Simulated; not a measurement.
trans-[Ni(NH3)2(en)2]2+ (C₄H₂₂N₆Ni²⁺) was relaxed with PBE-D4 (def2-SVP) in these states: charge +2 singlet, charge +2 triplet. The geometries follow in no particular order.

A:

```xyz
33

Ni    0.001    0.001   -0.001
N     1.724   -1.344   -0.039
H     2.028   -1.622   -0.986
H     1.581   -2.245    0.445
H     2.581   -0.964    0.395
N    -1.728    1.337    0.030
H    -1.760    2.024   -0.741
H    -1.812    1.917    0.881
H    -2.641    0.858   -0.027
N    -0.840   -1.067    1.672
C    -1.933   -1.935    1.156
C    -1.515   -2.545   -0.175
N    -1.120   -1.464   -1.116
H    -0.135   -1.659    2.137
H    -1.205   -0.474    2.432
H    -2.214   -2.734    1.874
H    -2.840   -1.309    1.022
H    -0.643   -3.216   -0.031
H    -2.332   -3.181   -0.578
H    -1.971   -1.054   -1.531
H    -0.626   -1.876   -1.922
N     0.814    1.098   -1.670
C     1.364    2.375   -1.144
C     2.085    2.109    0.170
N     1.153    1.441    1.117
H     1.576    0.575   -2.130
H     0.154    1.296   -2.437
H     2.047    2.872   -1.864
H     0.520    3.077   -0.978
H     2.951    1.436   -0.002
H     2.502    3.053    0.580
H     0.548    2.159    1.545
H     1.686    1.061    1.914
```

B:

Cartesian coordinates in Å:
```
Ni -0.4177 0.2050 -0.0289
N 2.8422 2.4961 -0.6664
H 3.2828 3.1652 -0.0149
H 2.4172 3.0853 -1.3994
H 3.6380 2.0359 -1.1364
N -0.3286 -3.7357 0.8467
H 0.3706 -3.9570 1.5729
H -0.3224 -4.5595 0.2241
H -1.2344 -3.7864 1.3380
N -2.1298 -0.1710 -0.8831
C -3.1761 0.7312 -0.3072
C -2.5211 2.0836 -0.1022
N -1.2472 1.8359 0.6438
H -2.0449 0.0108 -1.8993
H -2.4352 -1.1552 -0.8131
H -4.0691 0.7979 -0.9619
H -3.5054 0.3000 0.6603
H -2.2633 2.5501 -1.0749
H -3.1853 2.7885 0.4385
H -1.4599 1.7137 1.6503
H -0.6436 2.6731 0.5988
N 1.2876 0.6178 0.7480
C 2.1262 -0.6153 0.7889
C 1.8547 -1.3498 -0.5083
N 0.3703 -1.4390 -0.6273
H 1.8102 1.3678 0.1496
H 1.2325 1.0236 1.6962
H 3.2006 -0.3653 0.9131
H 1.8252 -1.2332 1.6593
H 2.2574 -0.7824 -1.3720
H 2.3195 -2.3578 -0.5252
H 0.0275 -2.2751 -0.0125
H 0.1217 -1.6988 -1.5954
```

Question: Judge from the bond lengths which geometry belongs to which state (an estimate).

Answer: A is the charge +2 triplet (Ni1–N6 2.186 Å, Ni1–N2 2.186 Å, Ni1–N25 2.157 Å); B is the charge +2 singlet (Ni1–N6 4.038 Å, Ni1–N2 4.035 Å, Ni1–N25 1.919 Å).

The restricted singlet is unstable towards broken spin symmetry in Hartree–Fock (as tested in another run); at PBE-D4/def2-SVP this wasn't settled. At PBE0-D4/def2-TZVP a triplet lies 0.51 eV below the charge +2 singlet. The name describes the triplet; other states may take another shape. The charge +2 singlet has come apart into loosely held pieces.

Timing: of two timed runs behind this (PBE-D4/def2-SVP relaxation; inputs of 33 atoms), the shorter needed 27 s of wall time and the longer 89 s, on 8 threads of Arm Neoverse V1. Launch command: `dft run in.yaml --threads 8 --pin off --events-out ev --progress --plain --max-ram 19148MiB`. The hosts were shared, so the times are rough. The program was a development build.
